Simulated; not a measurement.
Compare A (`C=CO[SiH2][SiH3]`) with its isomer B (`C1C[SiH2][SiH2]O1`).

Calculated with an electronic-structure code (gas phase, PBE0-D4/def2-TZVP geometries, no zero-point term in ΔE). CCSD(T)/CBS adds triple-zeta CCSD(T) − MP2 to the extrapolated MP2 energy (def2 sets, frozen cores). Functionals use def2-TZVPP. B3LYP here is the variant with VWN-RPA as its local correlation; programs differ in this. One conformer a species, not always the lowest.

A:

Z-matrix (Å, degrees):
```
Si
Si 1 2.345
O 1 1.661 2 111.5
H 1 1.492 2 109.6 3 -120.9
H 1 1.483 2 111.5 3 117.6
H 2 1.487 1 110.8 3 -59.6
H 2 1.489 1 109.2 3 -179.6
H 2 1.488 1 110.2 3 61.1
C 3 1.355 1 124.5 2 -76.6
C 9 1.324 3 122.8 1 161.6
H 9 1.090 3 115.5 1 -19.7
H 10 1.081 9 119.6 3 178.4
H 10 1.083 9 121.4 3 -1.1
```

B:

```xyz
13

C     1.3806    0.2327    0.2053
C     0.2871    1.2394   -0.1614
Si   -1.4031    0.4151    0.1058
Si   -0.4091   -1.6762   -0.2082
O     1.1276   -1.0538   -0.3402
H     1.4720    0.1604    1.2974
H     2.3518    0.5522   -0.1814
H     0.4061    2.1598    0.4157
H     0.3723    1.5009   -1.2209
H    -1.9294    0.6511    1.4785
H    -2.4191    0.8609   -0.8830
H    -0.7198   -2.4268   -1.4514
H    -0.5170   -2.6157    0.9438
```

Task: Which is lower in electronic energy at CCSD(T)/CBS, and by how much? (Estimate.)

Result: The calculation gave: B, by 20.0 kcal/mol.

Task: Give E(B) − E(A) in kcal/mol with r2SCAN-D4, MP2/def2-TZVPP, B2PLYP, LDA (SPW92), PBE0-D4, B3LYP-D4, BLYP-D4. (An estimate is asked.)

Result: Computed: r2SCAN-D4 -20.0, MP2/def2-TZVPP -21.9, B2PLYP -17.2, LDA (SPW92) -25.1, PBE0-D4 -22.4, B3LYP-D4 -16.5, BLYP-D4 -14.2. None reverses the order clearly.

Task: Does the order hold for the free energy at 298.15 K (harmonic terms from PBE0-D4)? (Estimate.)

Result: The calculation gave: Yes: G(B) − G(A) = -13.6 kcal/mol, for one conformer each. Modes under 60 cm⁻¹, often nearly free rotors, make the harmonic entropy too high.

Largest T1 diagnostic: 0.013.

From PBE to PBE0 (25 % exact exchange), in def2-TZVPP and without D4, E(B) − E(A) moves by −2.6 kcal/mol. The D4 term adds −1.9 kcal/mol with B3LYP and −0.9 kcal/mol with PBE0; it sums over pairs of atoms, weighted by their polarisabilities, and B3LYP, whose exchange is more repulsive, gets the larger term.

Wall times of runs on species here (13 atoms): BLYP-D4/def2-TZVPP single point (2 runs), 2.6 to 2.7 s each; PBE0-D4/def2-TZVPP single point (2 runs), 3.9 s each; r2SCAN-D4/def2-TZVPP single point (2 runs), 6 s each; PBE0-D4/def2-TZVP relaxation (2 runs), 27 to 73 s each; PBE0-D4/def2-TZVP vibrational analysis (2 runs), 3.7 to 3.8 min each; CCSD(T)/def2-TZVPP single point (2 runs), 3.6 to 4 min each. They ran on 4 threads of Arm Neoverse V1. The hosts were shared, so the times are rough. The program was a development build.
